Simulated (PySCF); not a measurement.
**Working out the ionisation energy of K**

K [Ar] 4s1 (2S) → K⁺ [Ar] (1S). Calculation: PySCF 2.14, in def2-TZVPPD (6s5p3d, 36 functions); no relativity, point nucleus. Frozen: [Ne]. Energies in hartree (1 hartree = 27.21139 eV):

```
            part    K (lower)   K⁺ (upper)
             UHF  -599.153367  -599.006041
CCSD correlation    -0.170783    -0.162308
             (T)    -0.002089    -0.001688
```

What does Hartree-Fock give?

(-599.006041) − (-599.153367) = 0.147326 hartree = 4.009 eV.

What do CCSD and CCSD(T) give?

The CCSD correlation energies differ by 0.008475 hartree = 0.231 eV and the triples by 0.000401 hartree = 0.011 eV, so CCSD gives 4.240 eV and CCSD(T) 4.251 eV.

Measured between the centres of the two terms (NIST): 4.341 eV, so CCSD(T) (valence and next inner shell) is off by -0.090 eV.

The calculation is non-relativistic.

What remains against the reference includes basis incompleteness, the frozen core and higher excitations.

Of two of the runs behind this (PySCF), the shorter took 0.19 s of wall time and the longer 0.91 s, on one thread of Arm Neoverse N1. The hosts were shared with other jobs, which can slow a run. Work shared with other runs, such as the integrals, isn't counted.
